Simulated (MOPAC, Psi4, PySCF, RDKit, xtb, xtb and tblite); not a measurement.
Relaxed torsion scan: SMILES C(/C=C\C#C)C (C6H8). Scanned: dihedral C3–C4–C5–C6; all other coordinates were relaxed at GFN2-xTB. Points at φ and −φ are mirror images.

Geometry of the scan point at -30° (Å):
```
14

C     -2.2976    -0.8740     2.5182
C     -1.8586    -0.8599     1.3995
C     -1.4176    -0.9611     0.0646
C     -0.4696    -0.2442    -0.5384
C      0.3820     0.8510     0.0267
C     -0.2572     1.6748     1.1391
H     -2.6525    -0.8440     3.5048
H     -1.9315    -1.7318    -0.5004
H     -0.2486    -0.4869    -1.5709
H      0.6591     1.5178    -0.7953
H      1.3121     0.4052     0.3983
H      0.3837     2.5184     1.3873
H     -0.4036     1.0763     2.0326
H     -1.2242     2.0571     0.8204
```

GFN2-xTB (xtb and tblite); MMFF94 // GFN2-xTB (RDKit); PBE/def2-TZVP // GFN2-xTB (Psi4); PBE-D3(BJ)/def2-TZVP // GFN2-xTB (Psi4); UFF // GFN2-xTB (RDKit); AM1, restricted, heats of formation // GFN2-xTB (MOPAC); PM6, restricted, heats of formation // GFN2-xTB (MOPAC); GFN1-xTB // GFN2-xTB (xtb); RKS-B3LYP/6-31G* = restricted B3LYP/6-31G*, spherical d, density fitting // GFN2-xTB run with PySCF; RHF/6-31G* = restricted Hartree-Fock/6-31G*, spherical d, density fitting // GFN2-xTB in PySCF; RHF/3-21G = PySCF with restricted Hartree-Fock/3-21G // GFN2-xTB; RHF/LANL2DZ = restricted Hartree-Fock/LANL2DZ // GFN2-xTB (PySCF).

Least-squares fit of E(φ) = a0 + Σ (a_n cos nφ + b_n sin nφ), n = 1 to 4, to the 24 scan points, in kJ/mol above the lowest point of each profile (levels whose profile four harmonics don't fit are not listed):

```tsv
method	a0	a1	b1	a2	b2	a3	b3	a4	b4	rms of fit
GFN2-xTB	4.03	4.09	0.00	2.39	0.00	-1.10	0.00	-0.42	0.00	0.43
MMFF94	7.72	7.30	0.00	3.58	0.00	-3.13	0.00	-1.26	0.00	0.52
PBE/def2-TZVP	6.14	6.24	0.00	3.00	0.00	-1.83	0.00	-0.36	0.00	0.31
PBE-D3(BJ)/def2-TZVP	5.39	5.15	0.00	3.07	0.00	-1.63	0.00	-0.43	0.00	0.38
UFF	14.36	15.84	0.00	10.29	0.00	6.84	0.00	-1.63	0.00	1.56
AM1	5.03	6.28	0.00	1.28	0.00	-0.56	0.00	0.16	0.00	0.17
PM6	4.46	5.17	0.00	1.07	0.00	0.34	0.00	-0.16	0.00	0.23
GFN1-xTB	3.14	2.52	0.00	2.26	0.00	-0.94	0.00	-0.22	0.00	0.31
RKS-B3LYP/6-31G*	6.45	6.37	0.00	3.48	0.00	-1.85	0.00	-0.35	0.00	0.39
RHF/6-31G*	7.92	8.72	0.00	4.39	0.00	-1.94	0.00	-0.82	0.00	0.52
RHF/3-21G	7.71	8.55	0.00	5.68	0.00	-1.22	0.00	-0.92	0.00	0.60
RHF/LANL2DZ	7.70	9.39	0.00	3.92	0.00	-1.58	0.00	-0.82	0.00	0.44
```
